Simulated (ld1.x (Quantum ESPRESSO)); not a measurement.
## Gd: PAW pseudisation with PBE, non-relativistic reference atom.

The input file (ld1.x (Quantum ESPRESSO) 7.5):

```
&input
   title='Gd', zed=64., rel=0, dft='PBE', iswitch=3,
   config='[Xe] 4f7 5d1 6s2 6p0',
   nld=3, rlderiv=2.95, eminld=-5.0, emaxld=5.0, deld=0.02
 /
 &inputp
   pseudotype=3, lpaw=.true., tm=.true., lloc=-1, rcloc=1.90,
   nlcc=.true., new_core_ps=.true.,
   which_augfun='PSQ', rmatch_augfun=2.40,
   file_pseudopw='Gd.UPF', file_wfcaegen='ae.wfc', file_wfcncgen='nc.wfc', file_beta='beta', file_chi='chi', file_wfcusgen='us.wfc'
 /
6
5S  1  0   2.00   0.00  2.10  2.70  0.0
6S  2  0   2.00   0.00  2.10  2.70  0.0
5P  2  1   6.00   0.00  2.20  2.55  0.0
6P  3  1   0.00   0.00  2.20  2.55  0.0
5D  3  2   1.00   0.00  2.40  2.55  0.0
5D  3  2   0.00   0.35  2.40  2.55  0.0
 &test
   configts(1)='5s2 5p6 5d1 6s2 6p0'
 /
```

Command:

```bash
ld1.x < Gd.in > Gd.out
```

Output (shortened: banner, matrices, multipoles, cross overlaps and the repeated all-electron block are left out):

```
Program LD1 v.7.5
     --------------------------- All-electron run ----------------------------

     Gd

     atomic number is 64.00
     dft =PBE   lsd =0 sic =0 latt =0  beta=0.20 tr2=1.0E-14
     Exchange-correlation= PBE
                           (   1   4   3   4   0   0   0)
     mesh =1263 r(mesh) = 101.10069 a.u. xmin = -7.00 dx = 0.01250
     1 Ry =  13.60569312 eV

     n l     nl                  e(Ry)          e(Ha)          e(eV)
     1 0     1S 1( 2.00)     -3460.2712     -1730.1356    -47079.3879
     2 0     2S 1( 2.00)      -551.1099      -275.5549     -7498.2317
     2 1     2P 1( 6.00)      -524.3230      -262.1615     -7133.7775
     3 0     3S 1( 2.00)      -121.6318       -60.8159     -1654.8848
     3 1     3P 1( 6.00)      -109.7141       -54.8571     -1492.7369
     4 0     4S 1( 2.00)       -24.0433       -12.0217      -327.1258
     4 1     4P 1( 6.00)       -19.3812        -9.6906      -263.6944
     3 2     3D 1(10.00)       -87.5116       -43.7558     -1190.6556
     5 0     5S 1( 2.00)        -3.2101        -1.6050       -43.6751
     5 1     5P 1( 6.00)        -1.9498        -0.9749       -26.5289
     4 2     4D 1(10.00)       -11.0721        -5.5361      -150.6442
     4 3     4F 1( 7.00)        -0.9606        -0.4803       -13.0695
     5 2     5D 1( 1.00)        -0.2425        -0.1213        -3.2995
     6 0     6S 1( 2.00)        -0.2780        -0.1390        -3.7819
     6 1     6P 1( 0.00)        -0.1064        -0.0532        -1.4472

     final scf error:  3.2E-15 reached in  30 iterations

     Etot =  -21646.405549 Ry,  -10823.202775 Ha, -294514.351122 eV

     Ekin =   21639.897603 Ry,   10819.948801 Ha,  294425.805994 eV
     Encl =  -51356.203561 Ry,  -25678.101780 Ha, -698736.745613 eV
     Eh   =    8547.592729 Ry,    4273.796364 Ha,  116295.923609 eV
     Exc  =    -477.692320 Ry,    -238.846160 Ha,   -6499.335112 eV

     normalization and overlap integrals

     s(1S/1S) =  1.000000  <r> =   0.0237  <r2> =    0.0008  r(max) =   0.0156
     s(2S/2S) =  1.000000  <r> =   0.1009  <r2> =    0.0119  r(max) =   0.0866
     s(2P/2P) =  1.000000  <r> =   0.0856  <r2> =    0.0089  r(max) =   0.0666
     s(3S/3S) =  1.000000  <r> =   0.2605  <r2> =    0.0773  r(max) =   0.2384
     s(3P/3P) =  1.000000  <r> =   0.2503  <r2> =    0.0724  r(max) =   0.2268
     s(4S/4S) =  1.000000  <r> =   0.5874  <r2> =    0.3889  r(max) =   0.5440
     s(4P/4P) =  1.000000  <r> =   0.6011  <r2> =    0.4106  r(max) =   0.5508
     s(3D/3D) =  1.000000  <r> =   0.2222  <r2> =    0.0579  r(max) =   0.1811
     s(5S/5S) =  1.000000  <r> =   1.4223  <r2> =    2.2743  r(max) =   1.2727
     s(5P/5P) =  1.000000  <r> =   1.5995  <r2> =    2.9049  r(max) =   1.3890
     s(4D/4D) =  1.000000  <r> =   0.6361  <r2> =    0.4688  r(max) =   0.5577
     s(4F/4F) =  1.000000  <r> =   0.8251  <r2> =    0.8805  r(max) =   0.5577
     s(5D/5D) =  1.000000  <r> =   2.6796  <r2> =    8.8142  r(max) =   1.8986
     s(6S/6S) =  1.000000  <r> =   4.2463  <r2> =   20.4569  r(max) =   3.6368
     s(6P/6P) =  1.000000  <r> =   5.6420  <r2> =   36.6178  r(max) =   4.6118

     ------------------------ End of All-electron run ------------------------

     --------------------- Generating PAW atomic setup --------------------

      Generating local potential from pseudized AE potential:
      Matching radius rcloc =   1.9000

      Local pseudo, rcloc= 1.899 Estimated cut-off energy=     6.95 Ry

      Computing core charge for nlcc:

       r > 1.04 : true rho core
      Core charge pseudized with two Bessel functions
      Integrated core pseudo-charge :  23.91
      Wfc-us  5S rcutus= 2.694  Estimated cut-off energy=     7.93 Ry
      Wfc-us  6S rcutus= 2.694  Estimated cut-off energy=    16.14 Ry
      Wfc-us  5P rcutus= 2.563  Estimated cut-off energy=    13.05 Ry
      Wfc-us  6P rcutus= 2.563  Estimated cut-off energy=    24.15 Ry
      Wfc-us  5D rcutus= 2.563  Estimated cut-off energy=    17.36 Ry
      Wfc-us  5D rcutus= 2.563  Estimated cut-off energy=    19.89 Ry

     Required augmentation: PSQ   radius:    2.400000

     Q pseudized with Bessel functions
     Expected ecutrho=      74.5939 due to l1=  2   l2=  2

     Estimated PAW energy = -535.137595 Ryd

     ------------------- End of pseudopotential generation -------------------

     Computing logarithmic derivative in   2.95910
     Computing logarithmic derivative in   2.95910
     Computing the partial wave expansion
     R is outside the sphere for l=    0 j= 0.00
     R is outside the sphere for l=    0 j= 0.00
     R is outside the sphere for l=    1 j= 0.00
     R is outside the sphere for l=    1 j= 0.00
     R is outside the sphere for l=    2 j= 0.00
     R is outside the sphere for l=    2 j= 0.00

     ---------------------- Testing the pseudopotential ----------------------

     Gd

     atomic number is 64.00   valence charge is 11.00
     dft = SLA  PW   PBX  PBC   lsd =0 sic =0 latt =0  beta=0.20 tr2=1.0E-14
     mesh =1263 r(mesh) = 101.10069 xmin = -7.00 dx = 0.01250

     n l     nl             e AE (Ry)        e PS (Ry)    De AE-PS (Ry)
     1 0     5S   1( 2.00)       -3.21006       -3.21006        0.00000
     2 1     5P   1( 6.00)       -1.94984       -1.94984        0.00000
     3 2     5D   1( 1.00)       -0.24251       -0.24251        0.00000
     2 0     6S   1( 2.00)       -0.27797       -0.27797        0.00000
     3 1     6P   1( 0.00)       -0.10637       -0.10637       -0.00000

     eps = 1.4E-15  iter =  3

     Etot =  -21646.405549 Ry,  -10823.202775 Ha, -294514.351122 eV
     Etotps =  -535.137596 Ry,    -267.568798 Ha,   -7280.917910 eV

     Ekin =     130.709168 Ry,      65.354584 Ha,    1778.388829 eV
     Encl =    -242.706021 Ry,    -121.353010 Ha,   -3302.183640 eV
     Ehrt =      54.551576 Ry,      27.275788 Ha,     742.212000 eV
     Ecxc =    -477.692319 Ry,    -238.846160 Ha,   -6499.335100 eV
     (Ecc =     -69.978276 Ry,     -34.989138 Ha,    -952.102950 eV)

     ---------------------- End of pseudopotential test ----------------------
```

The ghost test of this file was not conclusive. Its overlap operator is not positive definite in a basis up to 400 Ry (lowest eigenvalue p -0.12), so the file is unfit for use: the generalised eigenproblem breaks down once the basis is large enough, and its test numbers describe a broken file.

Generation and configuration tests took about 1.6 s on one core of a shared server CPU.

Transferability test of the new file with ld1.x, input:

```
&input
   title='Gd', zed=64., rel=0, dft='PBE', iswitch=2,
   config='[Xe] 4f7 5d1 6s2 6p0'
 /
 &test
   file_pseudo='Gd.UPF', nconf=8,
   configts(1)='5s2 5p6 5d1 6s2 6p0',
   configts(2)='5s2 5p6 5d1 6s1 6p0',
   configts(3)='5s2 5p6 5d1 6s0 6p0',
   configts(4)='5s2 5p6 5d0 6s0 6p0',
   configts(5)='5s2 5p6 5d1 6s0 6p1',
   configts(6)='5s2 5p6 5d1 6s1.5 6p0',
   configts(7)='5s2 5p5 5d1 6s2 6p0',
   configts(8)='5s2 5p6 5d0 6s2 6p1'
 /
```

```bash
ld1.x < Gd.test.in > Gd.test.out
```

Pseudopotential blocks of its output, shortened (energy terms left out; the distinct warnings before each block abridged to one line each):

```
     ---------------------- Testing the pseudopotential ----------------------

     n l     nl             e AE (Ry)        e PS (Ry)    De AE-PS (Ry)
     1 0     5S   1( 2.00)       -3.21006       -3.21006        0.00000
     2 1     5P   1( 6.00)       -1.94984       -1.94984        0.00000
     3 2     5D   1( 1.00)       -0.24251       -0.24251        0.00000
     2 0     6S   1( 2.00)       -0.27797       -0.27797        0.00000
     3 1     6P   1( 0.00)       -0.10637       -0.10637       -0.00000

     eps = 1.4E-15  iter =  3

     Etot =  -21646.405549 Ry,  -10823.202775 Ha, -294514.351117 eV
     Etotps =  -535.137596 Ry,    -267.568798 Ha,   -7280.917910 eV

     ---------------------- End of pseudopotential test ----------------------

          ---------------------- Testing the pseudopotential ----------------------

     n l     nl             e AE (Ry)        e PS (Ry)    De AE-PS (Ry)
     1 0     5S   1( 2.00)       -3.65829       -3.65898        0.00069
     2 1     5P   1( 6.00)       -2.39732       -2.39795        0.00063
     3 2     5D   1( 1.00)       -0.66462       -0.66495        0.00034
     2 0     6S   1( 1.00)       -0.63566       -0.63578        0.00011
     3 1     6P   1( 0.00)       -0.42029       -0.42041        0.00012

     eps = 7.2E-16  iter = 10

     Etot =  -21645.952227 Ry,  -10822.976114 Ha, -294508.183361 eV
     Etotps =  -534.684229 Ry,    -267.342115 Ha,   -7274.749540 eV
     dEtot_ae =       0.453322 Ry
     dEtot_ps =       0.453367 Ry,   Delta E=      -0.000045 Ry

     ---------------------- End of pseudopotential test ----------------------

          ---------------------- Testing the pseudopotential ----------------------

     n l     nl             e AE (Ry)        e PS (Ry)    De AE-PS (Ry)
     1 0     5S   1( 2.00)       -4.18311       -4.18536        0.00225
     2 1     5P   1( 6.00)       -2.91893       -2.92101        0.00208
     3 2     5D   1( 1.00)       -1.15014       -1.15135        0.00120
     2 0     6S   1( 0.00)       -1.03355       -1.03396        0.00040
     3 1     6P   1( 0.00)       -0.77242       -0.77308        0.00066

     eps = 4.5E-15  iter = 12

     Etot =  -21645.120835 Ry,  -10822.560418 Ha, -294496.871695 eV
     Etotps =  -533.852600 Ry,    -266.926300 Ha,   -7263.434645 eV
     dEtot_ae =       1.284714 Ry
     dEtot_ps =       1.284996 Ry,   Delta E=      -0.000282 Ry

     ---------------------- End of pseudopotential test ----------------------

          BEWARE! Errors in PS-KS equations
     Warning: n=1, l=0 expected 0 nodes, found 1
     Warning: n=2, l=0 expected 1 nodes, found 2
     Warning: n=2, l=1 expected 0 nodes, found 1
     ---------------------- Testing the pseudopotential ----------------------

     n l     nl             e AE (Ry)        e PS (Ry)    De AE-PS (Ry)
     1 0     5S   1( 2.00)       -5.00751       -4.62858       -0.37893  !
     2 1     5P   1( 6.00)       -3.72363       -3.76066        0.03704  !
     3 2     5D   1( 0.00)       -1.86287       -1.86287        0.00000
     2 0     6S   1( 0.00)       -1.56830       -1.56830        0.00000
     3 1     6P   1( 0.00)       -1.24262       -1.24262        0.00000

     eps = 1.6E-25  iter =  7

     Etot =  -21643.621097 Ry,  -10821.810549 Ha, -294476.466717 eV
     Etotps =  -495.389867 Ry,    -247.694934 Ha,   -6740.122510 eV
     dEtot_ae =       2.784452 Ry
     dEtot_ps =      39.747729 Ry,   Delta E=     -36.963277 Ry

     ---------------------- End of pseudopotential test ----------------------

          ---------------------- Testing the pseudopotential ----------------------

     n l     nl             e AE (Ry)        e PS (Ry)    De AE-PS (Ry)
     1 0     5S   1( 2.00)       -3.73412       -3.73433        0.00022
     2 1     5P   1( 6.00)       -2.47170       -2.47213        0.00043
     3 2     5D   1( 1.00)       -0.72530       -0.72559        0.00030
     2 0     6S   1( 0.00)       -0.67687       -0.67703        0.00016
     3 1     6P   1( 1.00)       -0.45919       -0.45937        0.00018

     eps = 6.8E-15  iter = 11

     Etot =  -21645.735594 Ry,  -10822.867797 Ha, -294505.235911 eV
     Etotps =  -534.467714 Ry,    -267.233857 Ha,   -7271.803700 eV
     dEtot_ae =       0.669955 Ry
     dEtot_ps =       0.669882 Ry,   Delta E=       0.000073 Ry

     ---------------------- End of pseudopotential test ----------------------

          ---------------------- Testing the pseudopotential ----------------------

     n l     nl             e AE (Ry)        e PS (Ry)    De AE-PS (Ry)
     1 0     5S   1( 2.00)       -3.42367       -3.42392        0.00025
     2 1     5P   1( 6.00)       -2.16330       -2.16351        0.00022
     3 2     5D   1( 1.00)       -0.44485       -0.44496        0.00011
     2 0     6S   1( 1.50)       -0.45160       -0.45164        0.00003
     3 1     6P   1( 0.00)       -0.25766       -0.25768        0.00002

     eps = 3.9E-15  iter = 11

     Etot =  -21646.223646 Ry,  -10823.111823 Ha, -294511.876193 eV
     Etotps =  -534.955687 Ry,    -267.477844 Ha,   -7278.442917 eV
     dEtot_ae =       0.181904 Ry
     dEtot_ps =       0.181909 Ry,   Delta E=      -0.000005 Ry

     ---------------------- End of pseudopotential test ----------------------
```

The test run then stopped with an error in new_paw_hamiltonian: “negative rho”.
